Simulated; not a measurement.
All-electron atom: Es51+ in [Kr] 4d10 4f2. Calculated with a radial shooting solver on a logarithmic mesh with Libxc functionals: scalar-relativistic Kohn-Sham, PBE, spin-unpolarised, spherical densities, point nucleus.

Normalised radial functions P(r) = r R(r), r in bohr:

```
   r/bohr * 3d, o 4p, + 5p (the largest magnitude, 2.82, reaches the edge; | marks zero, & curves that meet)
0.0008493                             &
 0.001247                             &
 0.001816                             &
 0.002666                             &o
 0.003914                             *&
 0.005747                             *+o
 0.008437                             * + o
  0.01229                             |*  + o
  0.01804                             | *  +  o
  0.02649                             |    *+  o
  0.03889                             |   +  o   *
  0.05709                            &|                  *
  0.08315                  o   +      |                         *
   0.1221                  o    +     |                          *
   0.1792                             |     &           *
   0.2631                             |     *  +           o
   0.3863                     +       |*             o
   0.5672             +               *  o
    0.826                        +    &
    1.213                             &
```

3d: eigenvalue -6859.3 eV, 0 radial nodes, <r> = 0.125 bohr, 90 % of the charge inside 0.193 bohr. 4p: eigenvalue -3552.4 eV, 2 radial nodes at r = 0.0547, 0.161 bohr, <r> = 0.288 bohr, 90 % of the charge inside 0.413 bohr. 5p (empty): eigenvalue -2014.4 eV, 3 radial nodes at r = 0.0535, 0.150, 0.331 bohr, <r> = 0.508 bohr, 90 % of the charge inside 0.708 bohr.

Run time: the run behind this took 0.12 s of wall time on one thread (processor not recorded).
